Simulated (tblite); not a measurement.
C7H9FSi.
Atom-mapped SMILES: `[CH2:1]=[C:2]([F:3])[C:4](=[CH2:5])[C:6]#[C:7][CH2:8][SiH3:9]` (hydrogens: H10, H11 on C1; H12, H13 on C5; H14, H15 on C8; H16, H17, H18 on Si9)

Computed with GFN2-xTB (tblite), gas phase: L-BFGS steps from a force-field or distance-geometry start until the largest atomic force falls under 0.01 eV/Å.

Step 1: E = -705.3565 eV
```
atom  x, y, z in Å  |  force x, y, z in eV/Å
C1     -1.8121    1.2033   -1.5963    0.313   0.324  -0.250
C2     -2.4270    0.3621   -0.7864    0.005  -0.325   0.393
F3     -3.7683    0.1966   -0.9439    0.175  -0.069   0.129
C4     -1.8332   -0.4416    0.2943    0.499   0.211  -0.143
C5     -2.5613   -1.2583    1.0532   -0.403  -0.462   0.416
C6     -0.4246   -0.3401    0.5351    0.671   0.244  -0.128
C7      0.7668   -0.2658    0.7554   -0.702  -0.028  -0.063
C8      2.1849   -0.1792    1.0378   -0.165  -0.026   0.027
Si9     3.2437    0.2576   -0.4811    0.161   0.216  -0.471
H10    -2.3809    1.7321   -2.3421    0.069   0.015  -0.025
H11    -0.7514    1.3947   -1.5381   -0.207  -0.111   0.060
H12    -2.1133   -1.8518    1.8448   -0.091   0.200  -0.234
H13    -3.6289   -1.3711    0.9168    0.166   0.045  -0.024
H14     2.3724    0.5743    1.8064   -0.183   0.029   0.054
H15     2.5445   -1.1280    1.4401   -0.135  -0.101   0.052
H16     3.1039   -0.7834   -1.5044   -0.038   0.036   0.058
H17     2.8183    1.5596   -1.0292    0.023  -0.181   0.098
H18     4.6577    0.3451   -0.0806   -0.157  -0.020   0.052
```

Step 2: E = -705.3678 eV
```
atom  x, y, z in Å  |  force x, y, z in eV/Å
C1     -1.8099    1.2083   -1.6006    0.022  -0.175   0.238
C2     -2.4225    0.3594   -0.7817    0.083   0.006   0.028
F3     -3.7673    0.1950   -0.9416    0.291  -0.064   0.154
C4     -1.8277   -0.4427    0.2965    0.265  -0.026   0.077
C5     -2.5674   -1.2634    1.0573    0.219   0.063  -0.031
C6     -0.4137   -0.3352    0.5319   -1.372   0.059  -0.439
C7      0.7596   -0.2658    0.7552    1.156   0.075   0.294
C8      2.1764   -0.1809    1.0397    0.122   0.067  -0.158
Si9     3.2486    0.2630   -0.4934   -0.066  -0.005  -0.013
H10    -2.3787    1.7317   -2.3416   -0.029   0.102  -0.144
H11    -0.7544    1.3926   -1.5368   -0.010  -0.047   0.042
H12    -2.1147   -1.8482    1.8407   -0.017   0.028  -0.021
H13    -3.6248   -1.3702    0.9166   -0.134   0.010  -0.058
H14     2.3692    0.5753    1.8079   -0.210  -0.028  -0.010
H15     2.5422   -1.1302    1.4412   -0.179  -0.035   0.011
H16     3.1032   -0.7823   -1.5028   -0.038  -0.029  -0.031
H17     2.8189    1.5553   -1.0269   -0.027   0.008   0.003
H18     4.6542    0.3447   -0.0797   -0.077  -0.009   0.056
```

Step 3: E = -705.3751 eV
```
atom  x, y, z in Å  |  force x, y, z in eV/Å
C1     -1.8079    1.2088   -1.6001   -0.204  -0.260   0.272
C2     -2.4213    0.3575   -0.7790    0.182   0.158  -0.123
F3     -3.7636    0.1938   -0.9393    0.224  -0.077   0.152
C4     -1.8221   -0.4420    0.2967   -0.276  -0.221   0.172
C5     -2.5680   -1.2656    1.0595    0.321   0.307  -0.285
C6     -0.4222   -0.3329    0.5268    0.691   0.165  -0.030
C7      0.7662   -0.2653    0.7576   -0.714  -0.030  -0.092
C8      2.1759   -0.1806    1.0385    0.298   0.059  -0.107
Si9     3.2493    0.2645   -0.4971   -0.080  -0.063   0.072
H10    -2.3784    1.7327   -2.3431    0.015   0.055  -0.077
H11    -0.7559    1.3914   -1.5360    0.110  -0.021   0.045
H12    -2.1155   -1.8466    1.8389    0.041  -0.068   0.102
H13    -3.6249   -1.3698    0.9159   -0.136   0.009  -0.058
H14     2.3660    0.5753    1.8082   -0.177  -0.026  -0.018
H15     2.5396   -1.1312    1.4417   -0.157  -0.008  -0.004
H16     3.1026   -0.7823   -1.5026   -0.039  -0.044  -0.051
H17     2.8188    1.5540   -1.0261   -0.046   0.069  -0.026
H18     4.6524    0.3445   -0.0788   -0.054  -0.006   0.056
```

Step 4: E = -705.3835 eV
```
atom  x, y, z in Å  |  force x, y, z in eV/Å
C1     -1.8095    1.2055   -1.5964    0.014   0.097  -0.084
C2     -2.4198    0.3589   -0.7800    0.055  -0.104   0.143
F3     -3.7601    0.1930   -0.9373    0.127  -0.080   0.131
C4     -1.8236   -0.4437    0.2981    0.015   0.045  -0.057
C5     -2.5639   -1.2625    1.0568   -0.066  -0.018  -0.007
C6     -0.4210   -0.3313    0.5250    0.298   0.128  -0.088
C7      0.7633   -0.2653    0.7578   -0.172   0.006  -0.010
C8      2.1802   -0.1795    1.0367    0.017   0.012  -0.078
Si9     3.2479    0.2635   -0.4956   -0.033  -0.021  -0.017
H10    -2.3785    1.7337   -2.3445    0.083  -0.027   0.036
H11    -0.7548    1.3911   -1.5355    0.018  -0.044   0.048
H12    -2.1151   -1.8473    1.8399    0.012  -0.008   0.024
H13    -3.6270   -1.3697    0.9151    0.055   0.034  -0.039
H14     2.3636    0.5749    1.8079   -0.152  -0.007  -0.003
H15     2.5374   -1.1313    1.4416   -0.137  -0.011  -0.003
H16     3.1021   -0.7829   -1.5034   -0.038  -0.029  -0.036
H17     2.8182    1.5550   -1.0265   -0.036   0.034  -0.011
H18     4.6517    0.3444   -0.0780   -0.061  -0.007   0.051
```

Question: Estimate the geometry and energy of step 5. (The exact step hangs on the optimiser's Hessian estimate; all steps are aligned on step 4, rigid shifts and turns removed.)

Answer: E = -705.3878 eV, largest force 0.163 eV/Å
```
atom  x, y, z in Å  |  force x, y, z in eV/Å
C1     -1.8099    1.2059   -1.5963    0.055   0.036  -0.010
C2     -2.4171    0.3577   -0.7776    0.051  -0.022   0.045
F3     -3.7561    0.1909   -0.9338    0.063  -0.083   0.119
C4     -1.8228   -0.4443    0.2986    0.117   0.086  -0.073
C5     -2.5636   -1.2619    1.0558   -0.060  -0.079   0.066
C6     -0.4184   -0.3278    0.5213    0.002   0.080  -0.108
C7      0.7625   -0.2650    0.7586    0.095   0.022   0.015
C8      2.1806   -0.1791    1.0347   -0.029   0.004  -0.041
Si9     3.2475    0.2637   -0.4974   -0.041  -0.028   0.000
H10    -2.3769    1.7338   -2.3446    0.058  -0.019   0.024
H11    -0.7545    1.3899   -1.5342    0.009  -0.036   0.039
H12    -2.1150   -1.8471    1.8401   -0.002   0.007   0.003
H13    -3.6265   -1.3690    0.9140    0.054   0.035  -0.040
H14     2.3593    0.5747    1.8079   -0.128  -0.010  -0.015
H15     2.5337   -1.1320    1.4418   -0.121   0.001  -0.013
H16     3.1011   -0.7835   -1.5040   -0.037  -0.029  -0.040
H17     2.8175    1.5552   -1.0265   -0.037   0.041  -0.018
H18     4.6498    0.3442   -0.0767   -0.048  -0.006   0.049
```

The energy changes by -0.0043 eV. The first-order estimate −F·Δx gives -0.0054 eV and the mean of the old and new forces, exact on a quadratic surface, -0.0043 eV. The step makes an angle of 37° with the force vector and moves no atom by more than 0.006 Å.

What follows is the cost of the whole relaxation. Time: 0.43 s. Hardware: an Arm Neoverse V1 with one thread (shared host).
